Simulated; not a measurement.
Several starts with the same atoms were relaxed. Ga(Me)3, drawn as [CH3][Ga]([CH3])[CH3]. Multiplicity 1 throughout.

Start A:

```xyz
13

Ga    -0.0095     0.0044     0.0074
C     -1.4307    -1.4573    -0.1791
H     -1.1406    -2.1893    -0.9385
H     -2.3957    -1.0388    -0.4801
H     -1.5718    -2.0004     0.7596
C     -0.1571     1.7346    -1.0766
H     -0.2195     2.6059    -0.4183
H     -1.0589     1.7348    -1.6960
H      0.7058     1.8742    -1.7339
C      1.5891    -0.2745     1.2547
H      2.4274    -0.7427     0.7312
H      1.3244    -0.9244     2.0940
H      1.9373     0.6734     1.6758
```
Charge 0, spin multiplicity 1.

Calculation: PBE/def2-TZVP, restricted as run.

```tsv
	start	first stationary point	final structure	point group; torsions C2-Ga1-C6-H7, C2-Ga1-C10-H11 (°)	ΔE (kcal/mol)
A	torsions set: C2-Ga1-C6-H7 = 120 deg, C2-Ga1-C10-H11 = 90 deg	very flat minimum	same bonds	C1; 107, 67	0.0
B	torsions set: C2-Ga1-C6-H7 = 60 deg, C2-Ga1-C10-H11 = 60 deg	very flat minimum	same bonds	Cs; 66, 52	0.0
C	torsions set: C2-Ga1-C6-H7 = 180 deg, C2-Ga1-C10-H11 = 0 deg	very flat minimum	same bonds	C1; -175, 5	0.0
D	torsions set: C2-Ga1-C6-H7 = 120 deg, C2-Ga1-C10-H11 = 60 deg	very flat minimum	same bonds	C1; 117, 54	0.0
E	reference geometry (rough xTB geometry)	very flat minimum	same bonds	C1; -134, -171	0.0
```

ΔE is the electronic energy of the final structure above the lowest one found. Bonds are judged by distance (1.2 times the sum of covalent radii, 1.32 for bridging hydrogen, 1.5 where pieces are held stiffly; atoms across a flat four-ring of two O, N, S or halogen bridges, and doubly bridged s-block atoms, are not joined). An optimiser finds the nearest stationary point, so a lower structure may exist.
